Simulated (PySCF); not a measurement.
NP, triplet, at a GFN2-xTB geometry (a higher spin typed on purpose: for a closed-shell molecule this is an excited state); PySCF with BLYP/6-31G, TDA.

This input is right and runs as meant.

Here is a job for PySCF.
```python
from pyscf import gto, scf, dft, tdscf

mol = gto.Mole()
mol.atom = '''
    N    -0.00000000   -0.00000000   -1.04210898
    P     0.00000000    0.00000000    0.48631752
'''
mol.basis = '6-31g'
mol.spin = 2
mol.verbose = 3
mol.build()

mf = dft.UKS(mol)
mf.xc = 'blyp'
mf.kernel()
td = mf.TDA()
td.nstates = 5
td.kernel()
td.analyze()
```

It converges to -395.84800 Eh.

Edit:
```diff
 '''
-mol.basis = '6-31g'
+mol.basis = 'sto-3g'
 mol.spin = 2
```

**Question.** Predict the outcome of the edited job.

**Answer.** A minimal basis was used for excited states. The run ends without an error and gives excitation energies of 0.86, 4.46, 4.61, 5.25, 5.80 eV, where the correct input gives 0.14, 0.84, 4.02, 4.14, 4.57 eV. The two lists should not be paired state by state. Both are measured from a triplet with nearly degenerate frontier orbitals (beta HOMO and LUMO at −0.120 and −0.117 Eh in STO-3G), and PySCF leaves out roots that come out negative or very close to zero; the STO-3G list shows no root for that beta HOMO→LUMO transition.

Edit:
```diff
 td.nstates = 5
+td.max_cycle = 1
 td.kernel()
```

**Question.** Predict the outcome of the edited job.

**Answer.** td.max_cycle is too small. The run doesn't converge: `TD-SCF states [0, 1, 2, 3] not converged.`.

Edit:
```diff
 td.nstates = 5
+td.analyze()
 td.kernel()
-td.analyze()
```

**Question.** What happens when this is run?

**Answer.** td.analyze() was called ahead of td.kernel(). The run stops with an error: `TypeError: unsupported operand type(s) for *: 'NoneType' and 'float'`.
